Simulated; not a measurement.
All-electron atom: Es XLII in [Kr] 4d10 4f12.

Method: scalar-relativistic Kohn-Sham, PBE, spin-unpolarised, spherical densities, point nucleus; computed with a radial shooting solver on a logarithmic mesh with Libxc functionals.

Energy parts (eV):
| part | energy |
|---|---|
| total | -895511.97 |
| kinetic | 1098843.12 |
| electron-nucleus | -2215516.30 |
| Hartree | 234195.57 |
| exchange-correlation | -13034.35 |

Orbitals (lengths in bohr, moments of r in powers of bohr; r(max) is where P^2 peaks):
| orbital | occ. | eigenvalue (eV) | <r^2> | <r> | <1/r> | r(max) |
|---|---|---|---|---|---|---|
| 1s | 2 | -140921.9 | 0.0002102 | 0.01216 | 142.0 | 0.007034 |
| 2s | 2 | -28345.68 | 0.003110 | 0.05102 | 33.47 | 0.04286 |
| 2p | 6 | -23127.94 | 0.002914 | 0.04870 | 26.57 | 0.03755 |
| 3s | 2 | -8416.604 | 0.01989 | 0.1317 | 12.25 | 0.1219 |
| 3p | 6 | -6991.342 | 0.02203 | 0.1377 | 10.35 | 0.1267 |
| 3d | 10 | -5911.147 | 0.01843 | 0.1257 | 9.508 | 0.1039 |
| 4s | 2 | -3253.897 | 0.08761 | 0.2788 | 5.463 | 0.2683 |
| 4p | 6 | -2778.007 | 0.1029 | 0.3014 | 4.728 | 0.2894 |
| 4d | 10 | -2359.631 | 0.1081 | 0.3073 | 4.309 | 0.2898 |
| 4f | 12 | -1946.453 | 0.09667 | 0.2905 | 4.009 | 0.2444 |

The highest occupied level is 4f at -1946.5 eV. The density falls to 0.001 e/bohr^3 at r = 0.96 bohr.

Timing: the calculation behind this took 0.12 s of wall time on one thread (processor not recorded).
